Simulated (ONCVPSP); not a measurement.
What the settings do to the ONCV potential of U

Base potential:

U (Z = 92), optimised norm-conserving Vanderbilt (ONCV), made with ONCVPSP 4.0.1 (PBE, scalar-relativistic). Core [Xe] 4f14 5d10, reference 5f3 6s2 6p6 6d1 7s1 (charge +1). Waves: 6s+7s: rc 2.80 bohr, ncon 4, nbas 7, qcut 3.3 1/bohr, 2 projectors; 6p: rc 2.75 bohr, ncon 5, nbas 9, qcut 4.3 1/bohr, 1 projector; 6d: rc 4.00 bohr, ncon 3, nbas 7, qcut 3.5 1/bohr, 1 projector; 5f: rc 2.00 bohr, ncon 4, nbas 8, qcut 9.2 1/bohr, 1 projector. Local part: polynomial inside 1.50 bohr (lpopt 5, dvloc0 3 Ha). Core correction: none.

Cutoffs, loose and tight: the cutoffs (Ha) at which the residual kinetic energy of the hardest occupied pseudo-wave falls to 1 and 0.1 mHa per electron. They do not see the model core or the augmentation charge, which bear on the density cutoff. Test errors are all-electron minus pseudo excitation energies from the reference, over the configurations 5f3 6s2 6p6 6d1 7s2; 5f3 6s2 6p6 6d1 7s0; 5f3 6s2 6p6 6d0 7s0; 5f3 6s2 6p6 6d0 7s2 7p1. A dash means not determined; rows that change the core or the reference have their own tests.

```tsv
change	outcome	cutoff, loose	cutoff, tight	bound ghosts	GHOST(+) flags above zero	largest test error (meV)
base	generated	31 Ha	35 Ha	none	s	+166
s: rc 1.9	generated	32 Ha	39 Ha	none	s	+171
reference 5f4 6s2 6p6 7s2; wave 6d: rc 4.00 bohr, ncon 3, nbas 7, qcut 3.5 1/bohr, 1 projector becomes d scattering state at 0.02 Ha: rc 4.00 bohr, ncon 3, nbas 7, qcut 3.5 1/bohr, 1 projector	generated, projector energies reset by the program	31 Ha	35 Ha	none	s	4 of 4 tests not solved or not reliable
core correction Teter function, fcfact 2.25, rcfact 1.55	generated	31 Ha	35 Ha	none	s	+162
d: nproj 3	generated	31 Ha	35 Ha	none	s, d	+166
d: rc 5.6	generated	31 Ha	35 Ha	none	s, d	+220
p: ncon 4, nbas 8	generated	31 Ha	35 Ha	none	s	+208
local potential polynomial inside 1.50 bohr (lpopt 5, dvloc0 6 Ha)	generated	31 Ha	35 Ha	none	s	+108
p: qcut 4.8	generated	31 Ha	35 Ha	none	s	+142
```

Question: What comes out with this change to the base: core [Rn], valence charge 6; reference 5f3 6d1 7s1.75 7p0.25; waves now 7s: rc 3.25 bohr, ncon 3, nbas 7, qcut 1.7 1/bohr, 3 projectors, debl 2.9 Ha; 7p: rc 3.25 bohr, ncon 4, nbas 9, qcut 2.3 1/bohr, 2 projectors, debl 0.7 Ha; 6d: rc 3.30 bohr, ncon 4, nbas 8, qcut 3.9 1/bohr, 2 projectors, debl 1.9 Ha; 5f: rc 1.45 bohr, ncon 4, nbas 8, qcut 10.1 1/bohr, 2 projectors, debl 1.2 Ha; local potential polynomial inside 1.00 bohr (lpopt 3, dvloc0 -1 Ha)?

Answer: outcome: failed: optimize: ERROR ps0norm > uunorm, code will stop. Cause: the continuity conditions at rc already need more norm inside rc than the all-electron wave has, so norm conservation cannot be met.

Question: What comes out with this change to the base: p: qcut 6.4?

Answer: outcome: generated; cutoff, loose: 31 Ha; cutoff, tight: 35 Ha; bound ghosts: none; GHOST(+) flags above zero: s; largest test error (meV): +75.

Question: What comes out with this change to the base: s: qcut 2.1; p: qcut 2.8; d: qcut 2.3; f: qcut 6?

Answer: outcome: generated; cutoff, loose: 62 Ha; cutoff, tight: 72 Ha; bound ghosts: none; GHOST(+) flags above zero: s, d; largest test error (meV): +210.

Timing: 12 timed runs behind this (1 unconverged or failed) lasted 1.3 to 5.2 s of wall time each (median 4.1 s), on one thread (processor not recorded).
